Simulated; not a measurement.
Reactions of C₃H₇NSi, SMILES `CC([SiH3])=C=N`.

Gas-phase electronic energies from the program, PBE0-D4/def2-TZVP geometries. CCSD(T)/CBS adds triple-zeta CCSD(T) − MP2 to the extrapolated MP2 energy (def2 sets, frozen cores). This one scheme is used for every species. For Se, V outer-core shells are correlated without core-valence functions, which leaves a few kJ/mol of doubt a bond. Scalar relativity is left out up to krypton. Each species was taken in one conformer, which may not be the lowest.

(1) Order these by ΔE at CCSD(T)/CBS, lowest first. (An estimate is asked.)
A. `CC([SiH3])=C=N` + `CS[SiH2]O` → `CS[SiH2]O[SiH3]` + `CC=C=N`
B. `CC([SiH3])=C=N` + `BNC=C` → `BN([SiH3])C=C` + `CC=C=N`
C. `CC([SiH3])=C=N` + H₂Se → `CC([SeH])=C=N` + SiH₄
D. `CC([SiH3])=C=N` + `OBCO` → `OCBO[SiH3]` + `CC=C=N`
E. `CC([SiH3])=C=N` + `[O]=[V]([OH])([OH])[F]` → `C[O][V](=[O])([OH])[F]` + `N=C=C[SiH3]`
F. `CC([SiH3])=C=N` + H₂ → `N=C=C[SiH3]` + CH₄

Largest T1 diagnostic: 0.032, for `[O]=[V]([OH])([OH])[F]`, so its coupled-cluster energy is less sure.

Results:

(1) A (-85.4 kJ/mol), F (-70.2 kJ/mol), D (-56.3 kJ/mol), B (-14.0 kJ/mol), E (+35.9 kJ/mol), C (+55.6 kJ/mol).

Wall times of runs on species here: PBE0-D4/def2-TZVP vibrational analysis (13 runs), 0.15 s to 3 min each. They ran on 2 to 4 threads of various AMD EPYC and Arm Neoverse processors (where recorded), plus one NVIDIA H100 GPU for 2 of the runs. Some shared hosts and GPUs; development build.
